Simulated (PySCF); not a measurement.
# Optical rotation: `CC[C@@H]1[SiH2][SiH2][C@@H]1F`, C₄H₁₁FSi₂

Geometry (Å), atoms numbered from 1 in this order:
```xyz
18

C     2.4461   -0.1335    0.3049
C     1.2250   -0.7018   -0.4031
C     0.0379    0.2479   -0.3197
Si   -0.7528    0.6002    1.4124
Si   -2.6214    0.5177    0.0168
C    -1.2108   -0.2424   -1.0857
F    -1.3099   -1.6309   -0.9942
H     2.7616    0.7974   -0.1629
H     2.2147    0.0709    1.3490
H     3.2744   -0.8373    0.2642
H     1.4684   -0.8954   -1.4527
H     0.9521   -1.6580    0.0487
H     0.3291    1.2013   -0.7761
H    -0.5170   -0.4872    2.3684
H    -0.2706    1.8408    2.0337
H    -3.1180    1.7607   -0.5871
H    -3.7493   -0.4059    0.1321
H    -1.1683   -0.0382   -2.1602
```

Method: PySCF 2.14.0, TDDFT wB97X-D/def2-SVPD circular dichroism and optical rotation, one conformer, gas phase. Geometry: GFN2-xTB.

The molecule is flexible and this is one conformer; a measurement averages over conformers. Singlets 4 and 5 lie within 0.01 eV of each other, so their separate moments and overlaps can depend on how they mix.

Stereocentres: C3 S, C6 S.

(1) Give the optical rotatory dispersion at 633, 589.3, 546, 436, 405, 365, 355 nm.

(2) And for the mirror image at 589.3 nm?

(3) What is the molar rotation [Φ] = [α]·M/100 of the geometry above at 589.3 nm?

## Answers

(1) [α] in deg dm⁻¹ (g/mL)⁻¹:
```
λ (nm)  origin-invariant length gauge  modified velocity gauge  length gauge (centre of mass)  isotropic polarisability (au)
   633                          +43.8                    +59.8                          +42.2                          105.8
 589.3                          +52.7                    +71.5                          +50.8                          106.3
   546                          +64.8                    +87.1                          +62.6                          106.9
   436                         +126.6                   +164.4                         +122.7                          109.4
   405                         +161.8                   +207.3                         +157.1                          110.5
   365                         +235.8                   +295.5                         +229.4                          112.6
   355                         +262.6                   +327.0                         +255.7                          113.2
```

(2) -52.7 deg dm⁻¹ (g/mL)⁻¹ (origin-invariant length gauge): the same size and the opposite sign.

(3) With M = 134.30 g/mol, +70.8 deg cm² dmol⁻¹ (origin-invariant length gauge).

The first excitation lies at 6.24 eV (199 nm) with R = +18.0 × 10⁻⁴⁰ esu² cm² (velocity form).

Time and hardware: the PySCF run behind this (18 atoms in its input) took 2.4 min (wall time) on one thread of Arm Neoverse V1, with a peak memory of 1.1 GiB. The host was shared, so the time is rough.
